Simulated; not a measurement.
Values are calculated unless marked as measured or tabulated.
All-electron atom: Zn12+ in [Ar] (the NIST ground configuration). Code: a radial shooting solver on a logarithmic mesh with Libxc functionals. Model: scalar-relativistic Kohn-Sham, LDA (Slater exchange, Perdew-Wang correlation), spin-polarised, spherical densities, finite nucleus; Fermi nuclear charge, rms radius 3.9283 fm.

Local quantities along the radius. ELF = 1/(1 + alpha^2) is the electron localisation function; alpha = (tau - tau_W)/tau_unif compares the Pauli kinetic energy density with that of the uniform gas (summed over spins); -r V(r) is the screened charge that the Kohn-Sham potential of spin up presents (atomic units). tau is taken from the large components.

r (bohr)	ELF	alpha	-r V(r)
0.003283	1.000	0.01955	29.66
0.003672	1.000	0.02001	29.61
0.004107	1.000	0.02059	29.57
0.004593	1.000	0.02130	29.52
0.005138	1.000	0.02216	29.46
0.005793	0.999	0.02328	29.39
0.006479	0.999	0.02455	29.32
0.007247	0.999	0.02609	29.23
0.008106	0.999	0.02794	29.14
0.009067	0.999	0.03020	29.04
0.01014	0.999	0.03298	28.93
0.01134	0.999	0.03641	28.80
0.01269	0.998	0.04069	28.66
0.01419	0.998	0.04609	28.51
0.01587	0.997	0.05300	28.34
0.01775	0.996	0.06196	28.15
0.01986	0.995	0.07376	27.95
0.02221	0.992	0.08958	27.72
0.02484	0.988	0.1111	27.48
0.02779	0.981	0.1410	27.21
0.03108	0.968	0.1833	26.92
0.03477	0.944	0.2437	26.60
0.03889	0.901	0.3310	26.26
0.04349	0.827	0.4566	25.90
0.04865	0.714	0.6330	25.51
0.05441	0.571	0.8665	25.09
0.06135	0.426	1.160	24.61
0.06862	0.335	1.410	24.14
0.07676	0.297	1.539	23.64
0.08585	0.313	1.483	23.12
0.09603	0.381	1.275	22.57
0.1074	0.493	1.015	22.01
0.1201	0.619	0.7851	21.43
0.1344	0.724	0.6173	20.83
0.1503	0.794	0.5098	20.23
0.1681	0.830	0.4533	19.62
0.188	0.835	0.4451	19.02
0.2103	0.800	0.4996	18.42
0.2352	0.692	0.6664	17.83
0.2631	0.473	1.056	17.25
0.2943	0.241	1.777	16.69
0.3292	0.138	2.504	16.14
0.3682	0.152	2.362	15.63
0.4118	0.303	1.518	15.15
0.4606	0.583	0.8464	14.70
0.5152	0.789	0.5175	14.29
0.5763	0.872	0.3836	13.91
0.6498	0.896	0.3416	13.55
0.7268	0.888	0.3560	13.27
0.8129	0.852	0.4164	13.04
0.9093	0.774	0.5400	12.85
1.017	0.625	0.7752	12.69
1.138	0.395	1.237	12.54
1.272	0.170	2.211	12.42
1.423	0.048	4.471	12.31
1.592	0.009	10.35	12.21
1.78	0.001	27.83	12.14
1.991	0.000	88.18	12.09

On this mesh the ELF has minima near r = 0.077, 0.33 bohr, which separate the shells, and maxima near 0.19 (0.83), 0.65 (0.90).

Self-consistent cycle (total energy in hartree, residual of the potential): 1: -1722.971171, 2e+01; 2: -1728.366606, 1e+01; 3: -1732.223019, 2e-01; 4: -1732.229092, 1e-01; 5: -1732.228641, 6e-04; 6: -1732.228641, 1e-04; 7: -1732.228643, 2e-05; 8: -1732.228643, 8e-06; 9: -1732.228643, 3e-06; 10: -1732.228643, 1e-06; 11: -1732.228643, 6e-07; 12: -1732.228643, 7e-09; 13: -1732.228643, 4e-09.

Timing: the calculation behind this took 0.16 s on one thread of Intel Xeon Platinum 8259CL. The host was shared with other jobs.
